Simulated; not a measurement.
Valence configurations of Ac+ (all share [Rn]). All-electron calculation, scalar-relativistic Kohn-Sham, PBE, spin-polarised, spherical densities, finite nucleus; open shells are filled with parallel spins first (spin-orbit coupling, left out, can overturn this in heavy ions); Fermi nuclear charge, rms radius 5.6697 fm. Program: a radial shooting solver on a logarithmic mesh with Libxc functionals. Energies are relative to 7s2; eigenvalues in eV for spin up.

valence,E (eV),moment (Bohr magnetons),e(5f),e(6d),e(7p),e(7s)
7s2,0.000,0,-,-,-,-9.265
6d1 7s1,0.598,2,-,-7.872,-,-9.112
6d1.5 7s0.5,1.224,2,-,-7.512,-,-8.786
5f0.5 7s1.5,1.428,1,-5.224,-,-,-8.885
7s1.5 7p0.5,1.725,1,-,-,-6.114,-9.869
6d2,1.870,2,-,-7.153,-,-
5f1 7s1,3.157,2,-4.055,-,-,-8.574
7s1 7p1,3.244,2,-,-,-6.544,-10.374
5f1.5 6d0.5,6.326,2,-2.966,-6.344,-,-
5f2,8.037,2,-2.819,-,-,-

NIST lists [Rn] 7s2 as the ground configuration; this level of theory agrees among the configurations tried. The energies are those of spherical high-spin densities, not of single terms.

Timing: 10 timed runs behind this needed 0.33 to 0.45 s of wall time each (median 0.38 s), on one thread (processor not recorded).
